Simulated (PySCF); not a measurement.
H₃Si, charge +1, singlet, geometry from GFN2-xTB (a state made from the parent by changing its charge). Base run: CCSD/pcseg-1 in PySCF.

The PySCF input:
```python
from pyscf import gto, scf, cc

mol = gto.Mole()
mol.atom = '''
    Si    0.00000000   -0.00000000   -0.00000000
    H    -0.00225122    1.46487536   -0.01035909
    H     1.26905148   -0.73079251   -0.03772063
    H    -1.26680026   -0.73408285    0.04807972
'''
mol.basis = 'pcseg-1'
mol.charge = 1
mol.verbose = 4
mol.build()

mf = scf.RHF(mol)
mf.kernel()

mycc = cc.CCSD(mf)
mycc.kernel()
print('E(CCSD) = %.10f' % mycc.e_tot)
```

Variants of this job, named by their change:

```json
[
 {"change": "base", "ΔE vs base (kcal/mol)": "0.000", "MP2 correlation (Eh)": "-0.08511", "CC correlation without the perturbative part (Eh)": "-0.10679", "basis functions": "33"},
 {"change": "cc.iterative_damping = 0.8", "ΔE vs base (kcal/mol)": "0.000", "MP2 correlation (Eh)": "-0.08511", "CC correlation without the perturbative part (Eh)": "-0.10679", "basis functions": "33"},
 {"change": "method = cisd", "ΔE vs base (kcal/mol)": "[?]", "MP2 correlation (Eh)": "-", "CC correlation without the perturbative part (Eh)": "-", "basis functions": "33"},
 {"change": "density fitting = JK and correlation", "ΔE vs base (kcal/mol)": "0.005", "MP2 correlation (Eh)": "-0.08493", "CC correlation without the perturbative part (Eh)": "-0.10676", "basis functions": "33"},
 {"change": "cc.direct = True", "ΔE vs base (kcal/mol)": "0.000", "MP2 correlation (Eh)": "-0.08511", "CC correlation without the perturbative part (Eh)": "-0.10679", "basis functions": "33"},
 {"change": "cc.level_shift = 0.2", "ΔE vs base (kcal/mol)": "0.000", "MP2 correlation (Eh)": "-0.08511", "CC correlation without the perturbative part (Eh)": "-0.10679", "basis functions": "33"},
 {"change": "cc.diis_space = 10", "ΔE vs base (kcal/mol)": "0.000", "MP2 correlation (Eh)": "-0.08511", "CC correlation without the perturbative part (Eh)": "-0.10679", "basis functions": "33"},
 {"change": "cart = on", "ΔE vs base (kcal/mol)": "[?]", "MP2 correlation (Eh)": "[?]", "CC correlation without the perturbative part (Eh)": "[?]", "basis functions": "[?]"},
 {"change": "cc.conv_tol = 1e-5", "ΔE vs base (kcal/mol)": "0.000", "MP2 correlation (Eh)": "-0.08511", "CC correlation without the perturbative part (Eh)": "-0.10679", "basis functions": "33"},
 {"change": "cc.conv_tol = 1e-9", "ΔE vs base (kcal/mol)": "0.000", "MP2 correlation (Eh)": "-0.08511", "CC correlation without the perturbative part (Eh)": "-0.10679", "basis functions": "33"}
]
```

**Question.** Fill in the missing entries.

**Answer.** 
- method = cisd, ΔE vs base (kcal/mol): 2.01
- cart = on, ΔE vs base (kcal/mol): -6.09
- cart = on, MP2 correlation (Eh): -0.09024
- cart = on, CC correlation without the perturbative part (Eh): -0.11214
- cart = on, basis functions: 34
